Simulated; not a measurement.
Reaction (redistribution): `C[SiH2][BH][ZnH]` + `CO[SiH2]C` → `C[SiH2][O][ZnH]` + `CB[SiH2]C`

Calculated with an electronic-structure code (gas phase, PBE0-D4/def2-TZVP geometries, no zero-point term in ΔE). CCSD(T)/CBS adds triple-zeta CCSD(T) − MP2 to the extrapolated MP2 energy (def2 sets, frozen cores). Scalar relativity is left out up to krypton. Each species was taken in one conformer, which may not be the lowest.

| species | CCSD/def2-TZVPP energy (Eh) |
| --- | --- |
| `C[SiH2][BH][ZnH]` | -2134.26033 |
| `CO[SiH2]C` | -445.07344 |
| `C[SiH2][O][ZnH]` | -2184.13228 |
| `CB[SiH2]C` | -395.27595 |

Question: Work out ΔE.

Answer: ΔE = (-2184.13228) + (-395.27595) − (-2134.26033) − (-445.07344) = -0.07446 Eh = -46.7 kcal/mol. CCSD(T)/CBS gives -47.3 kcal/mol.

Largest T1 diagnostic among the species: 0.015.

From PBE to PBE0 (25 % exact exchange), in def2-TZVPP and without D4, ΔE moves by −1.0 kcal/mol.

Wall-clock times of runs on species here: PBE0-D4/def2-TZVP vibrational analysis (2 runs), 1.8 to 2.3 min each. They ran on 2 to 4 threads of AMD EPYC 7R13 or Arm Neoverse V2, plus one NVIDIA H100 GPU for one of the runs. Shared hosts and GPUs; development build.
